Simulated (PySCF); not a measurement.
³¹P chemical shifts

All values are calculated (PySCF): GFN2-xTB structure, GIAO PBE0/pcSseg-1 shieldings. Single conformer, non-relativistic, isolated molecule, equivalent nuclei averaged.

Shieldings were converted by a linear fit to measured shifts: ³¹P: δ = 270.09 − 0.828σ (rms 18.1 ppm, 64 shifts vs H3PO4, solution or neat liquid). A few per cent of atoms miss by over 2 rms, more outside the fitted compound classes.

Q: Give the ³¹P shifts of `COC(=O)c1ccpc(C)p1`, `COC(=O)c1cpcpc1C`, `C=P(C)(C)C`, `COc1cpcpc1C(C)=O`, `C=CC1=C(C)C=C(F)[P@H]1=S`.

A: 
```json
{"compound": "[CH3:1][O:2][C:3](=[O:4])[c:5]1[cH:6][cH:7][p:8][c:9]([CH3:10])[p:11]1", "environment": "P8: phosphorus bonded to 2 C, in a 6-membered ring", "δ (ppm)": "245.0"}
{"compound": "[CH3:1][O:2][C:3](=[O:4])[c:5]1[cH:6][cH:7][p:8][c:9]([CH3:10])[p:11]1", "environment": "P11: phosphorus bonded to 2 C, in a 6-membered ring", "δ (ppm)": "237.7"}
{"compound": "[CH3:1][O:2][C:3](=[O:4])[c:5]1[cH:6][p:7][cH:8][p:9][c:10]1[CH3:11]", "environment": "P9: phosphorus bonded to 2 C, in a 6-membered ring", "δ (ppm)": "228.9"}
{"compound": "[CH3:1][O:2][C:3](=[O:4])[c:5]1[cH:6][p:7][cH:8][p:9][c:10]1[CH3:11]", "environment": "P7: phosphorus bonded to 2 C, in a 6-membered ring", "δ (ppm)": "211.6"}
{"compound": "C=P(C)(C)C", "environment": "phosphorus bonded to 4 C", "δ (ppm)": "-12.8"}
{"compound": "[CH3:1][O:2][c:3]1[cH:4][p:5][cH:6][p:7][c:8]1[C:9]([CH3:10])=[O:11]", "environment": "P7: phosphorus bonded to 2 C, in a 6-membered ring", "δ (ppm)": "276.0"}
{"compound": "[CH3:1][O:2][c:3]1[cH:4][p:5][cH:6][p:7][c:8]1[C:9]([CH3:10])=[O:11]", "environment": "P5: phosphorus bonded to 2 C, in a 6-membered ring", "δ (ppm)": "254.5"}
{"compound": "C=CC1=C(C)C=C(F)[P@H]1=S", "environment": "phosphorus bonded to 2 C, S, H, in a 5-membered ring", "δ (ppm)": "-7.9"}
```

Q: Order these by ³¹P shift, lowest first.
A. COC(=O)c1pcc(C)cp1
B. Cc1cccc(P(=O)(O)O)c1
C. CC#CP(C)(C)=S

A: C (-0.1 ppm, phosphorus bonded to 3 C, S), B (23.2 ppm, phosphorus bonded to C, 3 O), A (255.9 ppm, phosphorus bonded to 2 C, in a 6-membered ring).

Run times: 8 timed runs behind this (PBE0/pcSseg-1 NMR shielding; inputs of 16 to 20 atoms) needed 12 s to 2 min of wall time each (median 62 s), on one thread of Arm Neoverse V1 or Arm Neoverse V2 (where recorded). Some hosts were shared with other jobs, which can slow a run.
